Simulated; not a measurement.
Reaction (redistribution): `CC[SiH2][SnH3]` + `[F][GeH3]` → `CC[SiH2]F` + `[GeH3][SnH3]`

Calculated with an electronic-structure code (gas phase, PBE0-D4/def2-TZVP geometries, no zero-point term in ΔE). CCSD(T)/CBS is the MP2 limit (def2-TZVPP, def2-QZVPP) plus CCSD(T) − MP2 in def2-TZVPP, frozen cores. This one scheme is used for every species. DFT in def2-TZVPP. Elements past krypton have def2 core potentials. For Ge, Sn outer-core shells are correlated without core-valence functions, which leaves a few kJ/mol of doubt a bond. Scalar relativity is left out up to krypton. Each species was taken in one conformer, which may not be the lowest.

Is it downhill or uphill in electronic energy at CCSD(T)/CBS, and by how much? (An estimate is asked.)

The program gave: Downhill: ΔE = -105.6 kJ/mol.

What do these levels give: PBE-D4, r2SCAN-D4, PBE0-D4, ωB97M-V, PBE, r2SCAN, PBE0, MP2/def2-TZVPP, SCS-MP2/def2-TZVPP, CCSD(T)/def2-TZVPP, MP2/def2-QZVPP, SCS-MP2/def2-QZVPP? (Best estimate.)

The program gave: PBE-D4 -92.6, r2SCAN-D4 -101.8, PBE0-D4 -97.4, ωB97M-V -103.8, PBE -95.8, r2SCAN -102.8, PBE0 -100.4, MP2/def2-TZVPP -103.0, SCS-MP2/def2-TZVPP -101.4, CCSD(T)/def2-TZVPP -101.0, MP2/def2-QZVPP -105.6, SCS-MP2/def2-QZVPP -103.3 kJ/mol.

Largest T1 diagnostic among the species: 0.012.

In def2-TZVPP, CCSD(T) changes the Hartree–Fock value by +8.1 kJ/mol (the triples alone add +2.6 kJ/mol) and MP2 changes it by +6.1 kJ/mol. From PBE to PBE0 (25 % exact exchange), in def2-TZVPP and without D4, ΔE moves by −4.6 kJ/mol.

Wall-clock times of runs on species here (5 to 14 atoms): PBE0-D4/def2-TZVPP single point (4 runs), 1.6 to 3 s each on 2 threads, plus one NVIDIA H100 GPU for one of the runs; PBE0-D4/def2-TZVP vibrational analysis (3 runs), 36 s to 1.7 min each on 2 threads, plus one NVIDIA H100 GPU for one of the runs. The processor was AMD EPYC 7R13 (where recorded). Some hosts and some GPUs were shared with other jobs. The program was a development build.
